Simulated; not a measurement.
A made-up structure of CH₂Cl₂Si, closed shell:

Cl1  (0.446, -0.361, -1.967)
C2  (0.677, -0.162, -0.294)
Si3  (-0.413, 0.144, 0.493)
Cl4  (-2.203, 0.324, -0.456)
H5  (1.621, -0.245, 0.285)
H6  (-0.128, 0.301, 1.938)
(Å)

It is relaxed with PBE-D4/def2-SVP and then PBE0-D4/def2-TZVP. Atoms count as bonded within 1.22 times the sum of their covalent radii (H–H: 0.88 Å). The end point is not checked to be a true minimum.

(1) Does its bonding change? (A judgement: the text doesn't fix the answer.)

## Answers

(1) By the calculation: No: no bond forms or breaks.

Where it ends: The first stage lowers the energy by 4.03 eV in 6 steps. It ends as CH₂Cl₂Si ([Cl][CH][SiH][Cl]):
Cl1  (0.794, -0.442, -2.101)
C2  (0.805, -0.200, -0.404)
Si3  (-0.538, 0.177, 0.572)
Cl4  (-2.410, 0.404, -0.150)
H5  (1.781, -0.306, 0.058)
H6  (-0.432, 0.367, 2.025)
(Å)

Labels in which every atom is bracketed show which atoms are joined, not bond orders.

For scale, one of the runs: PBE0-D4/def2-TZVP relaxation, 154 basis functions, launched by `dft run in.yaml --threads 2 --pin off --events-out ev --progress --plain --max-ram 4352MiB`. The run took about 18 s on 2 CPU threads of an Intel Xeon Platinum 8259CL (shared host).
